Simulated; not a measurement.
Q: Species: Lr+. Configuration: [Rn] 5f14 7s2 (the NIST ground configuration). Calculated with a radial shooting solver on a logarithmic mesh with Libxc functionals: scalar-relativistic Kohn-Sham, PBE, spin-polarised, spherical densities, finite nucleus; Fermi nuclear charge, rms radius 5.95 fm (estimated from 0.836 A^(1/3) + 0.57 fm). Some entries of the table are withheld. Estimate them.

| orbital | occ. | eigenvalue (eV) | <1/r> (bohr^-1) | <r> (bohr) |
|---|---|---|---|---|
| 1s | 2 | -153755.8 | 153.0 | 0.01143 |
| 2s | 2 | -30091.69 | 36.15 | (1) |
| 2p | 6 | -23837.95 | 27.99 | 0.04633 |
| 3s | 2 | -7867.115 | 13.14 | 0.1241 |
| 3p | 6 | (2) | 10.90 | 0.1312 |
| 3d | 10 | -4955.495 | 9.952 | 0.1201 |
| 4s | 2 | -2136.010 | 5.761 | 0.2658 |
| 4p | 6 | -1585.680 | 4.888 | 0.2917 |
| 4d | 10 | -1121.271 | 4.402 | 0.3012 |
| 4f | 14 | -660.8123 | 4.060 | 0.2897 |
| 5s | 2 | -505.4673 | 2.685 | 0.5354 |
| 5p | 6 | -327.4029 | 2.259 | 0.6104 |
| 5d | 10 | -166.0903 | 1.903 | 0.7020 |
| 6s | 2 | -78.6624 | 1.137 | 1.173 |
| 6p | 6 | -37.7791 | 0.8610 | 1.502 |
| 5f | 14 | (3) | 1.347 | 0.9891 |
| 7s | 2 | -11.4414 | 0.3922 | 3.182 |

A: 
(1) 2s <r> (bohr): 0.04790
(2) 3p eigenvalue (eV): -6173.816
(3) 5f eigenvalue (eV): -19.7763

The calculation behind this took 0.47 s of wall time on one thread (processor not recorded).
